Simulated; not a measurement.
Consider the homolysis of the B–O bond: `COB(S)S` → `S[B]S`• + `C[O]`•.

Isolated molecules relaxed with PBE0-D4/def2-TZVP; ΔE leaves out vibrations. CBS: MP2 limit from def2 TZ/QZ plus the TZ coupled-cluster correction, frozen cores. This one scheme is used for every species. Functionals use def2-TZVPP. B3LYP here is the variant with VWN-RPA as its local correlation; programs differ in this. No spin–orbit coupling; open shells (•) take unrestricted orbitals. One conformer a species, not always the lowest.

Q: What is ΔE at CCSD(T)/CBS? (Best estimate.)

A: Computed: +136.5 kcal/mol.

Q: What do these levels give: PBE0-D4, PBE, B3LYP, CCSD/def2-TZVPP, CCSD(T)/def2-TZVPP, MP2/CBS(def2)? (Estimate.)

A: Computed: PBE0-D4 128.1, PBE 125.1, B3LYP 124.2, CCSD/def2-TZVPP 130.8, CCSD(T)/def2-TZVPP 133.5, MP2/CBS(def2) 146.1 kcal/mol.

Largest T1 diagnostic among the species: 0.019.

The D4 term adds +3.6 kcal/mol with B3LYP and +1.9 kcal/mol with PBE0; it sums over pairs of atoms, weighted by their polarisabilities, and B3LYP, whose exchange is more repulsive, gets the larger term. In def2-TZVPP, CCSD(T) changes the Hartree–Fock value by +32.7 kcal/mol (the triples alone add +2.7 kcal/mol) and MP2 changes it by +42.4 kcal/mol; breaking electron pairs costs correlation energy, which Hartree–Fock lacks.

Wall-clock times of runs on species here (5 to 10 atoms): PBE0-D4/def2-TZVPP single point (3 runs), 2.1 to 3.9 s each on 2 threads; PBE0-D4/def2-TZVP relaxation (3 runs), 11 to 47 s each on 2 threads, plus one NVIDIA H100 GPU for one of the runs. The processor was AMD EPYC 7R13 (where recorded). Some hosts and some GPUs were shared, and the program was a development build.
